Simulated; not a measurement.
Reactions of ClFH₄Si₂, SMILES `F[SiH]([SiH3])Cl`.

Program: an electronic-structure code. Geometries: PBE0-D4/def2-TZVP. ΔE: electronic, gas phase. CCSD(T)/CBS adds triple-zeta CCSD(T) − MP2 to the extrapolated MP2 energy (def2 sets, frozen cores). This one scheme is used for every species, atoms too. Double bonds are as drawn, so ΔE can hold a change between cis and trans. DFT in def2-TZVPP. B3LYP here is the variant with VWN-RPA as its local correlation; programs differ in this. No spin–orbit coupling; open shells (•) take unrestricted orbitals. Spin–orbit coupling would lower the free atoms: a little for Cl. Each species was taken in one conformer, which may not be the lowest. Close contacts that the SMILES don't draw, and that count in the energies: S···B 2.13 Å in `CB[SiH](O)S`.

```csv
reaction,B3LYP-D4 (kJ/mol),CCSD(T)/CBS(def2) (kJ/mol)
`F[SiH]([SiH3])Cl` + `NBS` → `[SiH3]NBS` + `F[SiH2]Cl`,-43,-50
`F[SiH]([SiH3])Cl` + Cl• → `F[Si]([SiH3])Cl`• + HCl,-55,-50
`F[SiH]([SiH3])Cl` + `[SiH3]/C=C/[SiH3]` → `F[SiH](Cl)[SiH2][SiH3]` + `C=C[SiH3]`,-10,-10
`F[SiH]([SiH3])Cl` + `C=O` → `O=C[SiH](F)[SiH3]` + HCl,118,121
`F[SiH]([SiH3])Cl` + `O=C[Si](F)(F)[SiH3]` → `O=C[SiH](F)[SiH3]` + `F[Si](F)([SiH3])Cl`,-7,-6
`F[SiH]([SiH3])Cl` + `CO/C=C(\O)Cl` → `O[SiH2][SiH](F)Cl` + `CO/C=C/Cl`,-149,-155
`F[SiH]([SiH3])Cl` + `BNCC` → `BN([SiH3])CC` + `F[SiH2]Cl`,-34,-41
`F[SiH]([SiH3])Cl` + `CB[SiH](O)S` → `CB[SiH]([SiH3])Cl` + `O[SiH](F)S`,-41,-40
`F[SiH]([SiH3])Cl` + `COC(C)C` → `CC(C)O[SiH](F)Cl` + `C[SiH3]`,-211,-217
`F[SiH]([SiH3])Cl` + `S[SiH2]Cl` → `F[SiH](Cl)S[SiH2]Cl` + SiH₄,-73,-73
```

Largest T1 diagnostic: 0.015, for `C=O`.

Wall-clock times of runs on species here (2 to 15 atoms): PBE0-D4/def2-TZVPP single point (27 runs), 0.2 to 7 s each on 2 to 4 threads, plus one NVIDIA H100 GPU for 2 of the runs; CCSD(T)/def2-TZVPP single point (27 runs), 0.25 s to 24 min each on 2 to 4 threads, plus one NVIDIA H100 GPU for 3 of the runs. They ran on various AMD EPYC, Arm Neoverse and Intel Xeon processors (where recorded). Some hosts and some GPUs were shared, so the times are rough. The program was a development build.
